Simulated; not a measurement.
Program: an electronic-structure code.

The input (input.yaml):

```yaml
crystal:
  periodic: [false, false, false]
  atoms:
    - { symbol: Al, position_ang: [-1.482951, -0.338531, -0.724545] }
    - { symbol: "N", position_ang: [0.356182, -1.160173, -0.613162] }
    - { symbol: H, position_ang: [-1.655553, -0.020999, -2.291508] }
    - { symbol: H, position_ang: [-2.435542, -1.453394, -0.064564] }
    - { symbol: H, position_ang: [0.594452, 1.175699, 0.941628] }
    - { symbol: O, position_ang: [-1.147762, 1.067213, 0.30251] }
    - { symbol: H, position_ang: [0.97287, -0.532481, -0.018323] }
    - { symbol: "N", position_ang: [1.550271, 0.786519, 1.009394] }
    - { symbol: H, position_ang: [0.794392, -1.261109, -1.528864] }
    - { symbol: H, position_ang: [0.340127, -2.085643, -0.184436] }
    - { symbol: H, position_ang: [-1.850108, 1.686533, 0.511601] }
    - { symbol: H, position_ang: [2.200961, 1.490218, 0.664726] }
    - { symbol: H, position_ang: [1.762661, 0.646148, 1.995543] }
basis:
  gaussian: { orbitals: def2-SVP }
hamiltonian:
  xc: pbe0
  dispersion: d4
neb:
  order_check: false
  images: 2
  f_tol: 0.05
  max_iterations: 8
  climbing: false
  final_atoms:
    - { symbol: Al, position_ang: [-1.53900853, -0.36949932, -0.73389285] }
    - { symbol: "N", position_ang: [0.36364948, -1.09433205, -0.599745] }
    - { symbol: H, position_ang: [-1.72520635, -0.13814001, -2.31093502] }
    - { symbol: H, position_ang: [-2.40593292, -1.50745036, -0.00907098] }
    - { symbol: H, position_ang: [0.59136468, 1.23645055, 0.97909514] }
    - { symbol: O, position_ang: [-1.1510969, 1.05462288, 0.22755278] }
    - { symbol: H, position_ang: [0.8774637, -0.43808363, 0.01493092] }
    - { symbol: "N", position_ang: [1.5661868, 1.14743485, 1.28956856] }
    - { symbol: H, position_ang: [0.83953412, -1.12271738, -1.50175791] }
    - { symbol: H, position_ang: [0.42174503, -2.02578108, -0.18797739] }
    - { symbol: H, position_ang: [-1.78779488, 1.73752368, 0.44502057] }
    - { symbol: H, position_ang: [2.22774681, 1.19290022, 0.523172] }
  initial_path: idpp
```

Command:

```bash
$ dft run input.yaml --threads 2 --pin off --max-ram 3072MiB --backend cpu --events-out ev --progress --plain --runs-dir out
```

Problem. What happens when this is run?

Solution. The input was rejected before any iteration.

```
Error: invalid value for `neb.final_atoms`: lists 12 atoms but crystal.atoms has 13 — the final endpoint must contain the same atoms in the same order
```

The PBE0-D4/def2-SVP path search behind this (13 atoms in its input) lasted 0.02 s of wall time on 2 threads of Intel Xeon 6975P-C (Granite Rapids). The host was shared, and the program was a development build.
